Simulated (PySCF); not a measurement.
# Gas-phase XPS of `S=C=[N][Cu]<-[n]1ccccc1`, computed

Species: C₆H₅CuN₂S (singlet state).
Geometry (PBE0-D3(BJ)/def2-SVP, Å), atoms numbered from 1 in this order:
```
atom  x, y, z in Å
Cu1   -0.0605    0.0421   -1.9346
N2    -0.0240    0.0143   -0.0321
C3    -0.0546   -1.1521    0.6334
C4    -0.0298   -1.2181    2.0202
C5     0.0291   -0.0328    2.7493
C6     0.0614    1.1764    2.0593
C7     0.0331    1.1571    0.6709
H8    -0.0998   -2.0594    0.0266
H9    -0.0573   -2.1901    2.5153
H10    0.0498   -0.0514    3.8413
H11    0.1077    2.1313    2.5853
H12    0.0573    2.0846    0.0943
N13   -0.0744    0.0570   -3.7387
C14   -0.0196    0.0111   -4.9229
S15    0.0490   -0.0461   -6.5237
```

Theory: delta-SCF UKS SCAN, pcX-2 on the ionised atom (unc-x2c-TZVPall on a metal), pcseg-1 elsewhere, spin-free X2C in PySCF. Binding energies are ΔSCF values: E(core-ionised, relaxed orbitals) − E(ground state) at a fixed geometry, referred to the vacuum level.

Q: List the computed XPS lines with their assignment.

A: 
```csv
atom(s),bonded to,level,binding energy (eV),2p1/2 (eV),count
Cu1,2 N,Cu 2p3/2,938.11,958.77,1
N13,C and Cu,N 1s,403.25,–,1
C14,N and S,C 1s,291.09,–,1
S15,C,S 1s,2475.18,–,1
```

Q: Which photon energy gives electrons from Cu 2p3/2 of Cu1 a kinetic energy of 200 eV, and what is their de Broglie wavelength?

A: hν = 938.11 + 200 = 1138.11 eV, recoil neglected; λ = 12.264 Å/√(E/eV) = 0.87 Å.

Q: Which effective nuclear charge Zeff reproduces each element's mean 1s value in the hydrogen-like formula E = 13.606 eV × Zeff²?

A: C (Z = 6): mean 291.1 eV, Zeff = 4.63, Z − Zeff = 1.37; N (Z = 7): mean 403.2 eV, Zeff = 5.44, Z − Zeff = 1.56; S (Z = 16): mean 2475.2 eV, Zeff = 13.49, Z − Zeff = 2.51. Means run over the listed sites, weighted by atom count.

The list is incomplete; no value stands for C 1s of C3, C4, C5, C6, C7 or N 1s of N2 (atom 2) (hole states with ⟨S²⟩ of 1 or more are left out). Spin–orbit and ligand-field terms were added within each 2p shell after the spin-free SCF. 2p1/2 minus 2p3/2 (ligand field included): Cu 20.65 eV. Satellites of the metal's 2p lines aren't described. Isolated species at its PBE0-D3(BJ)/def2-SVP geometry, gas phase. Metal 2p energies of this one-determinant scheme are less reliable than its 1s energies.

Run time: the PySCF run behind this (15 atoms in its input) took 8.4 min on 2 threads of Intel Xeon at 2.5 GHz, with a peak memory of 1.1 GiB. The host was shared with other jobs, which can slow a run.
